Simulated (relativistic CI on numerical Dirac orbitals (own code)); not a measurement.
# Sensitivity of the levels of Th LXXVIII to α and to the nuclear radius

Calculated at this level of theory: Dirac-Coulomb-Breit CI, separate exchange-only KLI orbitals for each configuration, derivatives by finite differences, unscaled Slater integrals, QED left out (own radial code, finite nucleus).

CI space (outside the closed core [Ne]): 3s2.3p, 3s2.3d, 3s.3p2, 3p3, 3s.3p.3d, 3p.3d2, 3s.3d2, 3p2.3d. Levels of other configurations are missing.

With x = (α/α₀)² − 1 an excitation energy changes as ω = ω₀ + qx; K = 2q/ω₀ is the relative enhancement. Terms are leading LS components, so labels can repeat. The field-shift factor is F = δν/δ⟨r²⟩ for the transition from the lowest level.

Lowest level 3s2.3p 2P°_1/2.

| Level | ω₀ (cm⁻¹) | q (cm⁻¹) | K | F (GHz/fm²) |
| --- | --- | --- | --- | --- |
| 3s.3p2 4P_1/2 | 1962362 | 736100 | 0.75 | -34900 |
| 3s2.3p 2P°_3/2 | 7621357 | 1.05e+07 | 2.75 | -4560 |
| 3s.3p2 4P_3/2 | 9244879 | 1.115e+07 | 2.41 | -38500 |
| 3s.3p2 2D_5/2 | 9443271 | 1.118e+07 | 2.37 | -38800 |
| 3s.3p2 2D_3/2 | 9610277 | 1.101e+07 | 2.29 | -28200 |
| 3s.3p2 2P_1/2 | 9765610 | 1.121e+07 | 2.3 | -39200 |
| 3s2.3d 2D_3/2 | 10123142 | 1.091e+07 | 2.16 | -16000 |
| 3s.3p.3d 4F°_3/2 | 11415859 | 1.136e+07 | 1.99 | -42500 |
| 3s2.3d 2D_5/2 | 11597807 | 1.239e+07 | 2.14 | -4700 |
| 3p3 2P°_3/2 | 11617744 | 1.171e+07 | 2.02 | -60900 |
| 3s.3p.3d 4F°_5/2 | 11632196 | 1.134e+07 | 1.95 | -39000 |
| 3s.3p.3d 4D°_1/2 | 11927466 | 1.142e+07 | 1.92 | -38900 |
| 3s.3p.3d 4D°_3/2 | 12055971 | 1.161e+07 | 1.93 | -47300 |
| 3s.3p.3d 4P°_5/2 | 13257005 | 1.305e+07 | 1.97 | -38700 |
| 3s.3p.3d 2F°_7/2 | 13423090 | 1.308e+07 | 1.95 | -38800 |
| 3s.3p.3d 2F°_5/2 | 13527883 | 1.311e+07 | 1.94 | -39000 |
| 3s.3p.3d 2P°_3/2 | 13566278 | 1.31e+07 | 1.93 | -39800 |
| 3p2.3d 2D_3/2 | 13792833 | 1.208e+07 | 1.75 | -73500 |
| 3p2.3d 2D_5/2 | 15597709 | 1.383e+07 | 1.77 | -73500 |
| 3s.3p2 4P_5/2 | 16981560 | 2.166e+07 | 2.55 | -43200 |
| 3s.3p2 2S_1/2 | 17381061 | 2.17e+07 | 2.5 | -43300 |
| 3s.3p2 2P_3/2 | 17457836 | 2.171e+07 | 2.49 | -43500 |
| 3p3 2D°_5/2 | 19027614 | 2.206e+07 | 2.32 | -59300 |

At this charge energies of transitions that change n are usually good to better than 1 %, and those within a shell (Δn = 0) to a few per cent.
